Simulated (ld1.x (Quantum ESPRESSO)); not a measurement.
## U: TM pseudisation with PBE, scalar-relativistic reference atom.

ld1.x (Quantum ESPRESSO) 7.5 input, shortened:

```
&input
   title='U', zed=92., rel=1, dft='PBE', iswitch=3,
   config='[Rn] 5f3 6d1 7s2 7p0'
 /
 &inputp
   pseudotype=2, tm=.true., lloc=-1, rcloc=2.90,
   nlcc=.true., new_core_ps=.true., rcore=1.25
 /
4
7S  1  0   2.00   0.00  3.30  3.30  0.0
6P  2  1   6.00   0.00  2.35  2.35  0.0
6D  3  2   1.00   0.00  2.55  2.55  0.0
5F  4  3   3.00   0.00  1.90  1.90  0.0
 &test
   configts(1)='5f3 6p6 6d1 7s2 7p0'
 /
```

Task: Estimate the cutoffs (Ry, on a coarse ladder) from which the occupation-weighted sum of valence levels, in a spherical-Bessel basis at the reference potential, stays within 10 and 1 mRy of its value at 400 Ry.

Result: 80 Ry and 90 Ry.

Task: Does the potential have ghost states?

Result: Ghost states, extra bound levels that the all-electron valence spectrum of the same l lacks: s at -27.1 eV, p at -6.5 eV. A true bound ghost makes a file unfit for plane-wave use. The logarithmic derivative shows an extra or strongly shifted pseudo pole above the reference energy (p near -0.30 Ry).

Task: Which valence shell sets the plane-wave cutoff?

Result: 5f: its level needs 80 Ry to come within 1 mRy, against 25 Ry for 6p.

Its largest configuration-test error is -32 meV (5f3 6p6 6d1 7s0 7p0). 3 of 7 tests not solved or not reliable. Not counted: 5f3 6p6 6d1 7s0 7p1 (solver errors, printed error -2.0 eV); 5f3 6p6 6d1 7s0 7p2 (solver errors, printed error -761 eV); 5f3 6p6 6d0 7s2 7p1 (solver errors, printed error -721 eV).

Cost: the calculation behind this needed 4.8 s on one thread (processor not recorded).
